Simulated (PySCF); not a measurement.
Finite-field polarisability of Ti²⁺ (titanium, charge +2)

[Ar] 3d2, high-spin 3F determinant. Computed with PySCF 2.14 in aug-cc-pVDZ-DK (7s6p4d2f, 59 functions), with scalar relativity by spin-free X2C-1e. Frozen: [Ar]. Energy changes in a uniform field (μhartree):

| axis | F (au) | HF | MP2 | CCSD | CCSD(T) |
| --- | --- | --- | --- | --- | --- |
| x | 0.007 | -100.764 | -102.543 | -103.780 | -103.780 |
| x | 0.014 | -403.532 | -410.694 | -415.732 | -415.732 |
| y | 0.007 | -100.764 | -102.543 | -103.780 | -103.780 |
| y | 0.014 | -403.532 | -410.694 | -415.732 | -415.732 |
| z | 0.007 | -100.810 | -102.592 | -103.827 | -103.827 |
| z | 0.014 | -404.283 | -411.489 | -416.499 | -416.499 |

Task: Derive α along x at CCSD(T) from the two fields.

Result: With ΔE = −αF²/2 − γF⁴/24, α = −(16 ΔE(F) − ΔE(2F))/(6F²) = 4.234 bohr³.

Task: And the mean polarisability at each level?

Result: HF 4.111, MP2 4.184, CCSD 4.234, CCSD(T) 4.234 bohr³.

A double-zeta set is small for polarisabilities.
